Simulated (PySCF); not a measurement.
PySCF job for Ga(Cl)3(SH2) (Cl3GaH2S), SMILES S.[Cl][Ga]([Cl])[Cl] (of its parts, which are bonded in the computed structure), neutral, multiplicity 1, r2SCAN/def2-TZVP. Geometry: ωB97X-D3(BJ)/def2-SVP. A frequency run showed that this geometry is not a minimum. The structure was generated by enumeration; whether it is a known compound was not checked.

```python
import numpy as np
from pyscf import gto, scf, dft, lo
from pyscf.data import radii
from pyscf.prop.polarizability import rks as pol

mol = gto.M(
    atom='''
    Ga    0.23658509    0.16430443   -0.01351729
    Cl    1.47411522   -0.92261442   -1.38270819
    Cl    0.63202648   -0.10170617    2.08367101
    Cl   -0.58328135    2.04919123   -0.61754427
    S    -1.83964888   -1.22699932   -0.15538055
    H    -1.34753263   -2.24156699    0.58537906
    H    -2.44084872   -0.64268219    0.90163038
    ''',
    basis='def2-TZVP',
    charge=0,
    spin=0,
    max_memory=1600,
    verbose=4,
)
mf = dft.RKS(mol, xc='r2scan').density_fit(auxbasis='def2-universal-jkfit')
mf.grids.level = 4
mf.conv_tol = 1e-10
mf.max_cycle = 100
mf.kernel()
mf.analyze()

# [left out here: the lines that compute and print the populations, bond orders and multipoles]
```

Program output:

```
PySCF version 2.14.0

[INPUT] verbose = 4
[INPUT] num. atoms = 7
[INPUT] num. electrons = 100
[INPUT] charge = 0
[INPUT] spin (= nelec alpha-beta = 2S) = 0
[INPUT] symmetry False subgroup None
[INPUT] Mole.unit = angstrom
[INPUT] Symbol           X                Y                Z      unit          X                Y                Z       unit  Magmom
[INPUT]  1 Ga     0.236585090000   0.164304430000  -0.013517290000 AA    0.447081025256   0.310490373753  -0.025543976046 Bohr   0.0
[INPUT]  2 Cl     1.474115220000  -0.922614420000  -1.382708190000 AA    2.785674041853  -1.743488572374  -2.612939789293 Bohr   0.0
[INPUT]  3 Cl     0.632026480000  -0.101706170000   2.083671010000 AA    1.194356950673  -0.192196806478   3.937567542596 Bohr   0.0
[INPUT]  4 Cl    -0.583281350000   2.049191230000  -0.617544270000 AA   -1.102242005067   3.872410201561  -1.166989540094 Bohr   0.0
[INPUT]  5 S     -1.839648880000  -1.226999320000  -0.155380550000 AA   -3.476432548563  -2.318692669828  -0.293626684584 Bohr   0.0
[INPUT]  6 H     -1.347532630000  -2.241566990000   0.585379060000 AA   -2.546467614615  -4.235947700966   1.106206102455 Bohr   0.0
[INPUT]  7 H     -2.440848720000  -0.642682190000   0.901630380000 AA   -4.612535592295  -1.214493324236   1.703834483788 Bohr   0.0

nuclear repulsion = 780.309957473791
number of shells = 76
number of NR pGTOs = 368
number of NR cGTOs = 208
basis = def2-TZVP
ecp = {}


[settings echo left out]
init E= -3704.73705953431
  HOMO = -0.313044630701182  LUMO = -0.080768113744341  gap/eV = 6.32057
cycle= 1 E= -3704.84520338207  delta_E= -0.108  |g|= 0.983  |ddm|= 2.29
  HOMO = -0.239119569715557  LUMO = -0.0938962371949026  gap/eV = 3.95173
cycle= 2 E= -3704.63001208325  delta_E= 0.215  |g|= 1.62  |ddm|= 1.53
  HOMO = -0.274941554078464  LUMO = -0.0637745788700887  gap/eV = 5.74615
cycle= 3 E= -3704.96061850814  delta_E= -0.331  |g|= 0.142  |ddm|= 1.04
  HOMO = -0.286559035919483  LUMO = -0.0702706578617082  gap/eV = 5.88551
cycle= 4 E= -3704.9651529357  delta_E= -0.00453  |g|= 0.0655  |ddm|= 0.167
  HOMO = -0.285974982731224  LUMO = -0.0676036509074996  gap/eV = 5.94219
cycle= 5 E= -3704.96638828632  delta_E= -0.00124  |g|= 0.00618  |ddm|= 0.058
  HOMO = -0.285209634499345  LUMO = -0.0674019083940296  gap/eV = 5.92685
cycle= 6 E= -3704.96639702172  delta_E= -8.74e-06  |g|= 0.00259  |ddm|= 0.00764
  HOMO = -0.285428767021616  LUMO = -0.0674890904886904  gap/eV = 5.93044
cycle= 7 E= -3704.96639806596  delta_E= -1.04e-06  |g|= 0.000172  |ddm|= 0.002
  HOMO = -0.285428583613948  LUMO = -0.0675060391022222  gap/eV = 5.92997
cycle= 8 E= -3704.96639807047  delta_E= -4.51e-09  |g|= 0.000107  |ddm|= 0.000223
  HOMO = -0.28543360432942  LUMO = -0.0674984808497018  gap/eV = 5.93032
cycle= 9 E= -3704.9663980736  delta_E= -3.13e-09  |g|= 1.79e-05  |ddm|= 0.000104
  HOMO = -0.285433648455755  LUMO = -0.0674989028301779  gap/eV = 5.93031
cycle= 10 E= -3704.96639807365  delta_E= -5.28e-11  |g|= 6.2e-06  |ddm|= 1.91e-05
  HOMO = -0.285433631464495  LUMO = -0.0674988557705503  gap/eV = 5.93031
Extra cycle  E= -3704.96639807364  delta_E= 5.46e-12  |g|= 8.54e-06  |ddm|= 1.24e-05
converged SCF energy = -3704.96639807364
**** SCF Summaries ****
Total Energy =                       -3704.966398073644996
Nuclear Repulsion Energy =             780.309957473790973
One-electron Energy =                -6699.713221206940034
Two-electron Energy =                 2214.436865659504292
Two-electron Coulomb Energy =         2400.730032085150015
DFT Exchange-Correlation Energy =     -186.293166425645694
HOMO-LUMO gap [eV] =                     5.930307308590051
**** MO energy ****
MO #1   energy= -372.036424655578  occ= 2
MO #2   energy= -101.176035239903  occ= 2
MO #3   energy= -101.175908171839  occ= 2
MO #4   energy= -101.175119889933  occ= 2
MO #5   energy= -88.626589291756   occ= 2
MO #6   energy= -45.7785890957209  occ= 2
MO #7   energy= -40.5020090158217  occ= 2
MO #8   energy= -40.4996813054279  occ= 2
MO #9   energy= -40.4995895268684  occ= 2
MO #10  energy= -9.35331529389581  occ= 2
MO #11  energy= -9.35318291119899  occ= 2
MO #12  energy= -9.35248334925687  occ= 2
MO #13  energy= -7.9409846173276   occ= 2
MO #14  energy= -7.09463657475553  occ= 2
MO #15  energy= -7.09451090371281  occ= 2
MO #16  energy= -7.0937340998927   occ= 2
MO #17  energy= -7.08972769976222  occ= 2
MO #18  energy= -7.08959330294456  occ= 2
MO #19  energy= -7.08933237561712  occ= 2
MO #20  energy= -7.08919608366975  occ= 2
MO #21  energy= -7.08888658410776  occ= 2
MO #22  energy= -7.08856500126341  occ= 2
MO #23  energy= -5.88567705542842  occ= 2
MO #24  energy= -5.88266499064608  occ= 2
MO #25  energy= -5.87841910315698  occ= 2
MO #26  energy= -5.49114986937955  occ= 2
MO #27  energy= -3.75877347212294  occ= 2
MO #28  energy= -3.75359019932662  occ= 2
MO #29  energy= -3.75343208531325  occ= 2
MO #30  energy= -0.818646620533703 occ= 2
MO #31  energy= -0.8173667641131   occ= 2
MO #32  energy= -0.817332573660656 occ= 2
[...]
pop of  0 Ga 5px          0.01006
pop of  0 Ga 5py          0.01327
pop of  0 Ga 5pz          0.01607
pop of  0 Ga 6px          0.00036
pop of  0 Ga 6py          0.00040
pop of  0 Ga 6pz          0.00043
pop of  0 Ga 3dxy         1.99815
pop of  0 Ga 3dyz         1.99838
pop of  0 Ga 3dz^2        1.99805
pop of  0 Ga 3dxz         1.99836
pop of  0 Ga 3dx2-y2      1.99845
pop of  0 Ga 4dxy         0.00372
pop of  0 Ga 4dyz         0.00412
pop of  0 Ga 4dz^2        0.00400
pop of  0 Ga 4dxz         0.00322
pop of  0 Ga 4dx2-y2      0.00305
pop of  0 Ga 5dxy         0.00184
pop of  0 Ga 5dyz         0.00225
pop of  0 Ga 5dz^2        0.00142
pop of  0 Ga 5dxz         0.00191
pop of  0 Ga 5dx2-y2      0.00215
pop of  0 Ga 6dxy         0.00084
pop of  0 Ga 6dyz         0.00078
pop of  0 Ga 6dz^2        0.00087
pop of  0 Ga 6dxz         0.00088
pop of  0 Ga 6dx2-y2      0.00095
pop of  0 Ga 4f-3         0.00122
pop of  0 Ga 4f-2         0.00094
pop of  0 Ga 4f-1         0.00129
pop of  0 Ga 4f+0         0.00170
pop of  0 Ga 4f+1         0.00160
pop of  0 Ga 4f+2         0.00068
pop of  0 Ga 4f+3         0.00069
pop of  1 Cl 1s           1.99999
pop of  1 Cl 2s           1.99978
pop of  1 Cl 3s           1.84590
pop of  1 Cl 4s           0.00144
pop of  1 Cl 5s           0.00016
pop of  1 Cl 2px          1.99994
pop of  1 Cl 2py          1.99994
pop of  1 Cl 2pz          1.99993
pop of  1 Cl 3px          1.81196
pop of  1 Cl 3py          1.83237
pop of  1 Cl 3pz          1.79118
pop of  1 Cl 4px          0.00109
pop of  1 Cl 4py          0.00099
pop of  1 Cl 4pz          0.00102
pop of  1 Cl 5px          0.00021
pop of  1 Cl 5py          0.00021
pop of  1 Cl 5pz          0.00023
pop of  1 Cl 6px          0.00008
pop of  1 Cl 6py          0.00009
pop of  1 Cl 6pz          0.00008
pop of  1 Cl 3dxy         0.00273
pop of  1 Cl 3dyz         0.00331
pop of  1 Cl 3dz^2        0.00204
pop of  1 Cl 3dxz         0.00399
pop of  1 Cl 3dx2-y2      0.00172
pop of  1 Cl 4dxy         0.00017
pop of  1 Cl 4dyz         0.00022
pop of  1 Cl 4dz^2        0.00016
pop of  1 Cl 4dxz         0.00026
pop of  1 Cl 4dx2-y2      0.00015
pop of  1 Cl 4f-3         0.00008
pop of  1 Cl 4f-2         0.00030
pop of  1 Cl 4f-1         0.00012
pop of  1 Cl 4f+0         0.00011
pop of  1 Cl 4f+1         0.00015
pop of  1 Cl 4f+2         0.00013
pop of  1 Cl 4f+3         0.00007
pop of  2 Cl 1s           1.99999
pop of  2 Cl 2s           1.99978
pop of  2 Cl 3s           1.84914
pop of  2 Cl 4s           0.00153
pop of  2 Cl 5s           0.00016
pop of  2 Cl 2px          1.99994
pop of  2 Cl 2py          1.99994
pop of  2 Cl 2pz          1.99993
pop of  2 Cl 3px          1.91242
pop of  2 Cl 3py          1.91895
pop of  2 Cl 3pz          1.61831
pop of  2 Cl 4px          0.00087
pop of  2 Cl 4py          0.00091
pop of  2 Cl 4pz          0.00103
pop of  2 Cl 5px          0.00017
pop of  2 Cl 5py          0.00016
pop of  2 Cl 5pz          0.00035
pop of  2 Cl 6px          0.00007
pop of  2 Cl 6py          0.00008
pop of  2 Cl 6pz          0.00007
pop of  2 Cl 3dxy         0.00027
pop of  2 Cl 3dyz         0.00274
pop of  2 Cl 3dz^2        0.00713
pop of  2 Cl 3dxz         0.00302
pop of  2 Cl 3dx2-y2      0.00026
pop of  2 Cl 4dxy         0.00004
pop of  2 Cl 4dyz         0.00020
pop of  2 Cl 4dz^2        0.00045
pop of  2 Cl 4dxz         0.00023
pop of  2 Cl 4dx2-y2      0.00003
pop of  2 Cl 4f-3         0.00000
pop of  2 Cl 4f-2         0.00003
pop of  2 Cl 4f-1         0.00020
pop of  2 Cl 4f+0         0.00044
pop of  2 Cl 4f+1         0.00022
pop of  2 Cl 4f+2         0.00003
pop of  2 Cl 4f+3         0.00000
pop of  3 Cl 1s           1.99999
pop of  3 Cl 2s           1.99978
pop of  3 Cl 3s           1.84608
pop of  3 Cl 4s           0.00144
pop of  3 Cl 5s           0.00016
pop of  3 Cl 2px          1.99994
pop of  3 Cl 2py          1.99993
pop of  3 Cl 2pz          1.99994
pop of  3 Cl 3px          1.86491
pop of  3 Cl 3py          1.67134
pop of  3 Cl 3pz          1.90038
pop of  3 Cl 4px          0.00099
pop of  3 Cl 4py          0.00113
pop of  3 Cl 4pz          0.00096
pop of  3 Cl 5px          0.00019
pop of  3 Cl 5py          0.00028
pop of  3 Cl 5pz          0.00018
pop of  3 Cl 6px          0.00009
pop of  3 Cl 6py          0.00007
pop of  3 Cl 6pz          0.00009
pop of  3 Cl 3dxy         0.00415
pop of  3 Cl 3dyz         0.00326
pop of  3 Cl 3dz^2        0.00191
pop of  3 Cl 3dxz         0.00073
pop of  3 Cl 3dx2-y2      0.00372
pop of  3 Cl 4dxy         0.00028
pop of  3 Cl 4dyz         0.00023
pop of  3 Cl 4dz^2        0.00014
pop of  3 Cl 4dxz         0.00006
pop of  3 Cl 4dx2-y2      0.00025
pop of  3 Cl 4f-3         0.00016
pop of  3 Cl 4f-2         0.00013
pop of  3 Cl 4f-1         0.00015
pop of  3 Cl 4f+0         0.00011
pop of  3 Cl 4f+1         0.00003
pop of  3 Cl 4f+2         0.00012
pop of  3 Cl 4f+3         0.00026
pop of  4 S 1s            1.99999
pop of  4 S 2s            1.99977
pop of  4 S 3s            1.66351
pop of  4 S 4s            0.00144
pop of  4 S 5s            0.00015
pop of  4 S 2px           1.99991
pop of  4 S 2py           1.99989
pop of  4 S 2pz           1.99990
pop of  4 S 3px           1.52839
pop of  4 S 3py           1.26443
pop of  4 S 3pz           1.44069
pop of  4 S 4px           0.00637
pop of  4 S 4py           0.01118
pop of  4 S 4pz           0.00559
pop of  4 S 5px           0.00037
pop of  4 S 5py           0.00037
pop of  4 S 5pz           0.00015
pop of  4 S 6px           0.00023
pop of  4 S 6py           0.00034
pop of  4 S 6pz           0.00030
pop of  4 S 3dxy          0.00442
pop of  4 S 3dyz          0.01047
pop of  4 S 3dz^2         0.00602
pop of  4 S 3dxz          0.00767
pop of  4 S 3dx2-y2       0.00224
pop of  4 S 4dxy          0.00023
pop of  4 S 4dyz          0.00055
pop of  4 S 4dz^2         0.00017
pop of  4 S 4dxz          0.00059
pop of  4 S 4dx2-y2       0.00041
pop of  4 S 4f-3          0.00011
pop of  4 S 4f-2          0.00062
pop of  4 S 4f-1          0.00003
pop of  4 S 4f+0          0.00008
pop of  4 S 4f+1          0.00023
pop of  4 S 4f+2          0.00015
pop of  4 S 4f+3          0.00012
pop of  5 H 1s            0.83695
pop of  5 H 2s            0.00957
pop of  5 H 3s            0.00178
pop of  5 H 2px           0.00115
pop of  5 H 2py           0.00268
pop of  5 H 2pz           0.00179
pop of  6 H 1s            0.83714
pop of  6 H 2s            0.00955
pop of  6 H 3s            0.00178
pop of  6 H 2px           0.00135
pop of  6 H 2py           0.00114
pop of  6 H 2pz           0.00312
 [note: PySCF takes these on meta-Lowdin orbitals]
 ** Mulliken atomic charges  **
charge of    0Ga =      0.59007
charge of    1Cl =     -0.30231
charge of    2Cl =     -0.31910
charge of    3Cl =     -0.30359
charge of    4S =      0.04293
charge of    5H =      0.14608
charge of    6H =      0.14592
Dipole moment(X, Y, Z, Debye): -3.72851, -2.70669,  0.79470
Mulliken charges [ 0.5757 -0.2777 -0.2937 -0.2791 -0.1508  0.2129  0.2127] spin [0. 0. 0. 0. 0. 0. 0.]
lowdin charges [-1.0622  0.1805  0.1604  0.1793  0.3793  0.0812  0.0814] spin [0. 0. 0. 0. 0. 0. 0.]
meta_lowdin charges [ 0.5901 -0.3023 -0.3191 -0.3036  0.0429  0.1461  0.1459] spin [0. 0. 0. 0. 0. 0. 0.]
IAO charges [ 0.6634 -0.3257 -0.3408 -0.327   0.0416  0.1443  0.1441] spin [0. 0. 0. 0. 0. 0. 0.]
bond order Ga1-Cl2: Mayer 1.089, Wiberg (Lowdin) 1.816
bond order Ga1-Cl3: Mayer 1.065, Wiberg (Lowdin) 1.782
bond order Ga1-Cl4: Mayer 1.087, Wiberg (Lowdin) 1.813
bond order Ga1-S5: Mayer 0.455, Wiberg (Lowdin) 0.875
bond order S5-H6: Mayer 0.938, Wiberg (Lowdin) 1.016
bond order S5-H7: Mayer 0.938, Wiberg (Lowdin) 1.016
dipole / D [-3.7285 -2.7067  0.7947] traceless quadrupole (Buckingham) / D A [[ 6.1092  8.3154 -3.7263]
 [ 8.3154  1.191  -2.0341]
 [-3.7263 -2.0341 -7.3002]]
ESP charges [ 0.3951 -0.2106 -0.2628 -0.2103 -0.0845  0.188   0.1851]
Isotropic polarizability 82.1963205636
Polarizability anisotropy 1.6964782948
 [note: both in bohr^3; PySCF takes this anisotropy from the diagonal elements only, so it depends on the axes. The off-diagonal elements here (xy -1.74, xz -1.81, yz -0.82) make the true, rotationally invariant anisotropy much larger]
```

Self-consistency was reached.

Cost: very roughly 5 core-minutes.
